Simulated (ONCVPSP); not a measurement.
# Varying the ONCV potential for Fr

Base potential:

francium, optimised norm-conserving Vanderbilt (ONCV), made with ONCVPSP 4.0.1 (PBEsol, fully relativistic). Core [Xe] 4f14 5d10, reference 6s2 6p6 7p1. Waves: 6s: rc 2.05 bohr, ncon 4, nbas 7, qcut 2.7 1/bohr, 2 projectors, debl 0.5 Ha; 6p+7p: rc 4.00 bohr, ncon 4, nbas 7, qcut 3.5 1/bohr, 2 projectors; d scattering state at 0.04 Ha: rc 3.15 bohr, ncon 4, nbas 7, qcut 2.8 1/bohr, 2 projectors, debl 1.7 Ha. Local part: polynomial inside 1.80 bohr (lpopt 5, dvloc0 1 Ha). Core correction: none.

Open shells are filled in proportion to 2j + 1.

In the s channel the program set the typed energies aside and used -1.095, 0.250 Ha. In the d channel the program set the typed energies aside and used 0.050, 1.750 Ha (j = l + 1/2; the other j can differ).

All-electron outer shells of the reference configuration (PBEsol, scalar-relativistic, ld1.x):

```
shell  level (eV)  outermost node (bohr)  outermost maximum (bohr)
   6s      -30.05                   0.88                      1.58
   6p      -13.71                   1.01                      1.93
   7p       -1.26                   2.77                      7.18
```

Cutoffs, loose and tight: the cutoffs (Ha) at which the residual kinetic energy of the hardest occupied pseudo-wave falls to 1 and 0.1 mHa per electron. They do not see the model core or the augmentation charge, which bear on the density cutoff. Test errors are all-electron minus pseudo excitation energies from the reference, over the configurations 6s2 6p6 7s1 7p0; 6s2 6p6 7p0; 6s2 6p6 7s0.5 7p0; 6s2 6p5 7s1 7p0. A dash means not determined; rows that change the core or the reference have their own tests.

A true bound ghost makes a file unfit for plane-wave use even where its test errors are small: the radial tests pick states by their node count and pass the ghost by.

| change | outcome | cutoff, loose | cutoff, tight | bound ghosts | GHOST(+) flags above zero | largest test error (meV) |
| --- | --- | --- | --- | --- | --- | --- |
| base | generated, projector energies reset by the program | 27 Ha | 32 Ha | none | s | -35 |
| local potential polynomial inside 1.80 bohr (lpopt 5, dvloc0 -1.5 Ha) | generated, projector energies reset by the program | 27 Ha | 32 Ha | none | s, p3/2, p1/2, d3/2 | -35 |
| local potential polynomial inside 1.80 bohr (lpopt 5, dvloc0 0.5 Ha) | generated, projector energies reset by the program | 27 Ha | 32 Ha | none | s, p3/2 | -35 |
| local potential polynomial inside 1.80 bohr (lpopt 5, dvloc0 2 Ha) | generated, projector energies reset by the program | 27 Ha | 32 Ha | none | s | -35 |
| local potential polynomial inside 1.80 bohr (lpopt 5, dvloc0 3 Ha) | generated, projector energies reset by the program | 27 Ha | 32 Ha | none | s | -35 |
| local potential polynomial inside 1.80 bohr (lpopt 5, dvloc0 5 Ha) | generated, projector energies reset by the program | 27 Ha | 32 Ha | none | s | -36 |
| local potential polynomial inside 1.80 bohr (lpopt 5, dvloc0 7.5 Ha) | generated, projector energies reset by the program | 27 Ha | 32 Ha | none | p3/2 | -36 |

What comes out with this change to the base: local potential polynomial inside 1.80 bohr (lpopt 5, dvloc0 9 Ha)?

outcome: generated, projector energies reset by the program; cutoff, loose: 27 Ha; cutoff, tight: 32 Ha; bound ghosts: p3/2; GHOST(+) flags above zero: none; largest test error (meV): -85.

Reading the sweep of the dvloc0 (base included, trends over the rows without a ghost): The loose cutoff stays near 27 Ha. The median size of the test errors (rows with all tests solved) stays near 0.1 meV. Bound ghosts are found at 9 Ha.

Time and hardware: 8 timed runs behind this took 7 to 7.2 s of wall time each (median 7.1 s), on one thread (processor not recorded).
